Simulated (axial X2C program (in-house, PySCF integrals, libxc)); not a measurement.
Testing model relations on LvF⁻

A bond curve at the CCSD(T) level, 2c, was computed with an axial X2C code built on PySCF integrals (basis Lv dyall-acv3z [15s17p12d9f1g], F dyall-av3z [7s6p3d2f] (cores contracted in-house)) for the state Ω = 0 (closed shell). Its fit gives Re = 2.4157 Å, ωe = 312.8 cm⁻¹, ωexe = 2.44 cm⁻¹ and αe = 1.443e-03 cm⁻¹; the masses are 293.0000 and 18.9984 u. Two-component means X2C with spin–orbit coupling and atomic mean-field Coulomb and Gaunt terms.

Correlated methods: 14 electrons correlated (number of frozen shells: Lv 6 s, 5 p, 4 d, 2 f; F 1 s), 276 virtual spin orbitals or spinors in MP2, 90 natural virtuals in coupled cluster.

Question: Find the reduced mass, Be and the force constant.

Answer: From the CCSD(T) values: μ = 17.8415 u. Be = 16.8576/(μ Re²) = 0.1619 cm⁻¹. k = 5.8918×10⁻⁷ μ ωe² = 1.03 mdyn/Å.

Question: Where do the fundamental and the first overtone lie?

Answer: ν(1←0) = ωe − 2ωexe = 307.9 cm⁻¹; ν(2←0) = 2ωe − 6ωexe = 611.0 cm⁻¹.

Question: Estimate De from a Morse curve and compare with the computed well depth of 1.354 eV to Lv + F-.

Answer: De(Morse) = ωe²/(4ωexe) = 1.243 eV against 1.354 eV computed, a ratio of 0.92. For De the Morse form works well here.

Question: Estimate the centrifugal constant by the Kratzer relation.

Answer: D = 4Be³/ωe² = 1.74e-07 cm⁻¹.

Question: A Morse curve ties αe to the other constants (Pekeris). How well does that hold?

Answer: αe(Morse) = 6Be²/ωe × (√(ωexe/Be) − 1) = 1.449e-03 cm⁻¹; the CCSD(T) curve gives 1.443e-03 cm⁻¹, a ratio of 1.00.

Occupations by symmetry block were frozen at the best pattern of an incomplete PBE0 search. De is counted from the lowest determinant-based energies of the atoms at the same level, without counterpoise correction. CCSD and (T) use frozen natural virtuals with an MP2 correction for the truncation; (T) itself is uncorrected, so its De runs slightly low. With the outer-core shells frozen, correlated bond lengths of heavy atoms tend to come out a few hundredths of an ångström too long. Other states lie close and PBE0, whose exact exchange favours high spin, may order them wrongly; the determinant shown need not be the ground state. The nearest other 2c determinant of the search, Ω = 2, lies 0.21 eV up at the distance of the search.

The calculation behind this (2 atoms in its input) took 63 s on one thread of Arm Neoverse V1. The host was shared with other jobs, which can slow a run.
